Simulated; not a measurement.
Results of a calculation; reference values are marked as such.
Polarisability of the radon ion Rn2+, [Hg] 6p4, at imaginary frequency. Level of theory: non-relativistic Kohn-Sham, LB94 model potential, spin-unpolarised, spherical densities, point nucleus; relativity is left out, which matters for an element this heavy (a radial shooting solver on a logarithmic mesh with Libxc functionals). Response by self-consistent Sternheimer equations with the Hartree and adiabatic LDA kernel.

w (hartree)  alpha1(iw) (bohr^3)
0.00266                    16.59
0.0143                     16.58
0.0360                     16.54
0.0697                     16.38
0.118                      16.01
0.186                      15.22
0.280                      13.81
0.413                      11.64
0.605                      8.896
0.892                      6.120
1.35                       3.836
2.12                       2.211
3.59                       1.114
6.94                      0.4253
17.5                      0.1017

Static values: alpha1 = 16.59 bohr^3 (2.459 angstrom^3; uncoupled 29.05). C6 = 142.5, triple-dipole C9 = 1676 atomic units. One-pole (London) frequency 4 C6 / (3 alpha1^2) = 0.690 hartree, against 1.107 for minus the highest occupied eigenvalue.

Timing: the run behind this needed 0.84 s of wall time on one thread (processor not recorded).
